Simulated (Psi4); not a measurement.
C$_{2}$H$_{5}$S (SMILES [CH2]SC), doublet, geometry from GFN2-xTB.

Psi4 was given this input:
```
memory 2 GB

molecule {
0 2
C     0.00596101    1.31810472   -0.60732876
S    -0.17114785    0.11511586    0.58372680
C     0.22202030   -1.37363243   -0.38519703
H     0.71061926    1.15790413   -1.39965789
H    -0.22649668    2.31627681   -0.29702164
H     0.13226791   -2.22530445    0.28055238
H    -0.48349098   -1.45937936   -1.20603518
H     1.23757816   -1.29818465   -0.76231178
}

set {
  basis aug-cc-pvdz
  reference uhf
  freeze_core true
}

energy('mp2')
print_variables()
```

Problem. What does this run give for the nuclear repulsion energy, MP2 correlation energy, SCF-reference <S^2>?

Solution. 
The nuclear repulsion energy is 104.3403 Eh, the MP2 correlation energy is -0.4200 Eh and the SCF-reference <S^2> is 0.770.

These values belong to the state on which the SCF converged, which isn't shown to be the lowest.
